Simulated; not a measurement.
Reactions of `[SiH3]C[S][GaH2]`.

Isolated molecules relaxed with PBE0-D4/def2-TZVP; ΔE leaves out vibrations. CBS: MP2 limit from def2 TZ/QZ plus the TZ coupled-cluster correction, frozen cores. This one scheme is used for every species. DFT in def2-TZVPP. B3LYP here is the variant with VWN-RPA as its local correlation; programs differ in this. For Ga, Sc, Se outer-core shells are correlated without core-valence functions, which leaves a few kJ/mol of doubt a bond. Scalar relativity is left out up to krypton. Each species was taken in one conformer, which may not be the lowest.

```
                                                                              reaction  MP2/CBS(def2) (eV)  B3LYP-D4 (eV)  r2SCAN-D4 (eV)  CCSD/CBS(def2) (eV)  CCSD(T)/CBS(def2) (eV)
             `[SiH3]C[S][GaH2]` + `CB(N)[SiH2]O` → `C[B](N)[GaH2]` + `O[SiH2]SC[SiH3]`                0.33           0.39            0.40                 0.35                    0.36
`[SiH3]C[S][GaH2]` + `[NH2][Sc]([OH])[OH]` → `[NH2][Sc]([OH])[O][SiH3]` + `C[S][GaH2]`               -1.19          -1.20           -1.20                -1.24                   -1.20
                  `[SiH3]C[S][GaH2]` + `[NH2][AlH2]` → `[NH2][AlH][GaH2]` + `[SiH3]CS`                0.98           0.86            0.87                 0.84                    0.87
              `[SiH3]C[S][GaH2]` + `C[CH2][AlH2]` → `C[CH2][AlH][SiH3]` + `C[S][GaH2]`               -0.01          -0.12           -0.18                -0.11                   -0.11
                                          `[SiH3]C[S][GaH2]` → `[CH3][Ga]([SiH3])[SH]`               -0.81          -0.81           -0.85                -0.85                   -0.84
                                           `[SiH3]C[S][GaH2]` → `[SiH3][CH2][GaH][SH]`               -0.73          -0.63           -0.67                -0.72                   -0.71
                        `[SiH3]C[S][GaH2]` + `C=CNCF` → `C=C[NH][GaH2]` + `FCSC[SiH3]`                0.43           0.47            0.47                 0.46                    0.44
                                  `[SiH3]C[S][GaH2]` + H₂S → `[SH][GaH2]` + `[SiH3]CS`                0.01           0.00           -0.03                -0.02                    0.00
              `[SiH3]C[S][GaH2]` + `N[SiH2][SeH]` → `N[SiH2][Se][SiH3]` + `C[S][GaH2]`               -0.77          -0.70           -0.75                -0.73                   -0.72
         `[SiH3]C[S][GaH2]` + `[CH3][AlH][OH]` → `[CH3][AlH][O]C[SiH3]` + `[SH][GaH2]`                0.73           0.51            0.54                 0.59                    0.62
```

Largest T1 diagnostic: 0.016, for `[NH2][Sc]([OH])[OH]`.

Wall times of runs on species here (3 to 14 atoms): PBE0-D4/def2-TZVPP single point (23 runs), 0.25 to 6 s each on 2 to 4 threads, plus one NVIDIA H100 GPU for one of the runs; r2SCAN-D4/def2-TZVPP single point (23 runs), 0.45 to 8.5 s each on 2 to 4 threads, plus one NVIDIA H100 GPU for one of the runs; PBE0-D4/def2-TZVP relaxation (23 runs), 0.6 s to 2.7 min each on 2 to 4 threads, plus one NVIDIA H100 GPU for 2 of the runs; CCSD(T)/def2-TZVPP single point (23 runs), 0.3 s to 17 min each on 2 to 4 threads, plus one NVIDIA H100 GPU for 3 of the runs. They ran on various AMD EPYC, Arm Neoverse and Intel Xeon processors (where recorded). Some hosts and some GPUs were shared with other jobs. The program was a development build.
